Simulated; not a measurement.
Ionisation ladder of magnesium, from Mg to Mg3+. Each ion is in the ground configuration listed by NIST, and IE = E(next ion) - E(this ion). All-electron calculation, non-relativistic Kohn-Sham, TPSS, spin-polarised, spherical densities, point nucleus; open shells are filled with parallel spins first; meta-GGA in the generalised Kohn-Sham scheme. Program: a radial shooting solver on a logarithmic mesh with Libxc functionals.

| species | configuration | E (hartree) | IE, Delta-SCF (eV) | -e(HOMO) (eV) | HOMO | IE, NIST (eV) | kind | error (eV) |
|---|---|---|---|---|---|---|---|---|
| Mg | [Ne] 3s2 | -200.09278 | 7.550 | 4.756 | 3s | 7.646 | exp. | -0.096 |
| Mg+ | [Ne] 3s1 | -199.81533 | 15.081 | 11.848 | 3s up | 15.035 | exp. | +0.046 |
| Mg2+ | [Ne] | -199.26111 | 80.778 | 67.059 | 2p | 80.144 | exp. | +0.634 |
| Mg3+ | [He] 2s2 2p5 | -196.29259 | 109.78 | 94.916 | 2p down | 109.27 | semi-emp. | +0.5 |

Reference values: NIST Atomic Spectra Database (exp. = measured, semi-emp. = semi-empirical, theory = theoretical value adopted there). The ionisation energy per charge of the ion left behind rises most, in proportion, at Mg2+ ([Ne]), from 7.540 to 26.926 eV. Against the entries that are not theoretical the mean signed error is +0.1 % and the largest -1.3 %. Open shells are spherical and high-spin; term and fine-structure splittings are not resolved.

Timing: 5 timed runs behind this took 0.12 to 4.3 s of wall time each (median 0.12 s), on one thread (processor not recorded).
